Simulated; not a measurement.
Fe4+, configuration [Ne] 3s2 3p5 3d4 4p1 (not the ground configuration).

Method: non-relativistic Kohn-Sham, LDA (Slater exchange, Perdew-Zunger correlation), spin-polarised, spherical densities, point nucleus; open shells are filled with parallel spins first; computed with a radial shooting solver on a logarithmic mesh with Libxc functionals.

Energy parts (hartree):
total: -1254.10267
kinetic: 1252.76571
electron-nucleus: -2930.10389
Hartree: 474.02934
exchange-correlation: -50.79384

Orbitals (lengths in bohr, moments of r in powers of bohr; <r^-3> diverges for s and p1/2):
orbital,occ.,eigenvalue (hartree),<r^4>,<r^-3>
1s up,1,-257.0435,0.00005648,-
1s down,1,-257.0187,0.00005646,-
2s up,1,-32.38785,0.01301,-
2s down,1,-32.26329,0.01288,-
2p up,3,-28.37333,0.009661,462.4
2p down,3,-28.26760,0.009535,464.2
3s up,1,-5.99628,0.8174,-
3s down,1,-5.73630,0.8454,-
3p up,3,-4.79643,0.9989,64.52
3p down,2,-4.54078,1.048,62.91
3d up,4,-2.81079,1.685,7.008
3d down,0,-2.56241,1.901,6.796
4p up,1,-1.47633,43.05,10.57
4p down,0,-1.35884,49.74,9.889

The highest occupied level is 4p up at -40.173 eV. The configuration is held as typed, so some empty levels lie below it. Virial ratio -V/T = 2.00107. The electron density at the nucleus is 1.187e+04 e/bohr^3. Summed over all electrons, <r^2> = 15.04 bohr^2, which gives a Langevin (diamagnetic) susceptibility term of -11.9 x 10^-6 cm^3/mol. Spin moment in Bohr magnetons: 6. The density falls to 0.001 e/bohr^3 at r = 3.36 bohr.

Time and hardware: the calculation behind this took 0.14 s (wall time) on one thread (processor not recorded).
